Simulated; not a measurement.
ClH₃NNbOS (`[NH2][Nb]([OH])(=[S])[Cl]`). Charge 0, multiplicity 1. Nb takes the def2 core potential.

```
atom   x (Å)   y (Å)   z (Å)
  N1   0.187  -0.652  -1.325
 Nb2  -0.166   0.461   0.230
  O3  -0.152  -0.610   1.773
  S4   1.385   1.930   0.266
 Cl5  -2.231   1.459   0.022
  H6  -0.294  -1.527  -1.489
  H7   0.879  -0.481  -2.039
  H8   0.392  -0.581   2.562
```

(1) What are the harmonic wavenumbers in cm⁻¹ at PBE0-D4/def2-TZVP (finite differences of forces, unscaled)? (An estimate is asked.)

(2) Is this a minimum?

(3) Give the ideal-gas thermochemistry at 298.15 K and 1 bar (rigid rotor, harmonic oscillator; point group C1, symmetry number 1).

(4) Rotational constants (cm⁻¹)?

Results:

(1) Computed: 131, 144, 177, 180, 199, 335, 355, 415, 491, 515, 555, 621, 713, 740, 1533, 3559, 3669, 3912.

(2) Yes, all 18 modes are real.

(3) Zero-point energy 109.1 kJ/mol; H(298) − E = 132.4 kJ/mol; entropy 371.8 J/(mol·K), of which translation 174.5, rotation 119.5, vibration 77.9; G(298) − E = 21.6 kJ/mol.

(4) 0.07601, 0.05319, 0.04606.

Wall times of runs on this molecule (8 atoms): PBE0-D4/def2-TZVP relaxation, 41 s; PBE0-D4/def2-TZVP vibrational analysis, 2.4 min. They ran on 4 threads of Arm Neoverse V1. The hosts were shared with other jobs. The program was a development build.
